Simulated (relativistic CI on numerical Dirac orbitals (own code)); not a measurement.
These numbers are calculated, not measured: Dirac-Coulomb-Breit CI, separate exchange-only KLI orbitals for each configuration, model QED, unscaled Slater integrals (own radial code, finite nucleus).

Configurations in the expansion (outside the closed core [Rn] 5f14): 6d10 7s, 6d9 7s2, 6d10 7p, 6d10 7d, 6d9 7s 6f, 6d9 7s 7p, 6d10 7f, 6d10 6f, 6d10 7g, 6d10 8s, 6d9 7s 6g, 6d10 8p, 6d9 7s 7d, 6d9 7s 8s, 6d10 5g, 6d10 9s, 6d9 7s 8p, 6d10 6g, 6d10 9p, 6d9 7s 5g. Double excitations out of closed p, d and f shells are left out; levels of such configurations are missing from the list, as are those of other unlisted configurations, and high levels can miss mixing partners.

At this charge configurations can still be misplaced by up to about 7 % of their energy. Levels and lines within the n = 5 or 6 shells can be off by up to 10 % or somewhat more, and those that change n by about 2 %, since core polarisation is missing.

Outline of the computed level scheme of Og VIII. Lowest level of each configuration: 6d10 7s 2S_1/2 at 0.0000 eV; 6d9 7s2 2D_5/2 at 11.2798 eV; 6d10 7p 2P°_1/2 at 14.8542 eV; 6d9 7s 7p 4P°_5/2 at 23.3544 eV; 6d10 6f 2F°_7/2 at 43.3350 eV; 6d10 7d 2D_3/2 at 49.4139 eV; 6d10 8s 2S_1/2 at 50.7379 eV; 6d9 7s 6f 4P°_1/2 at 51.9869 eV.

Some strong electric-dipole decays among the lowest 45 levels: 6d9 7s 7p 2D°_3/2 → 6d9 7s2 2D_3/2 (4.9e+10 s⁻¹); 6d9 7s 7p 2D°_5/2 → 6d9 7s2 2D_5/2 (4.7e+10 s⁻¹); 6d9 7s 7p 2P°_1/2 → 6d9 7s2 2D_3/2 (4.5e+10 s⁻¹); 6d9 7s 7p 2P°_3/2 → 6d9 7s2 2D_5/2 (4.5e+10 s⁻¹); 6d9 7s 7p 2F°_5/2 → 6d9 7s2 2D_3/2 (4.4e+10 s⁻¹); 6d10 7d 2D_3/2 → 6d10 7p 2P°_1/2 (3.3e+10 s⁻¹); 6d9 7s 7p 2P°_1/2 → 6d10 7s 2S_1/2 (2.4e+10 s⁻¹); 6d10 6f 2F°_7/2 → 6d9 7s2 2D_5/2 (2.3e+10 s⁻¹).

LS names give the leading component of a level, which can be under half, so a name can repeat, a term be missing and a line seem to break the LS rules.

The run behind this took 3.4 s on one thread of AMD EPYC 7B13 (Zen 3). The host was shared, so the time is rough.
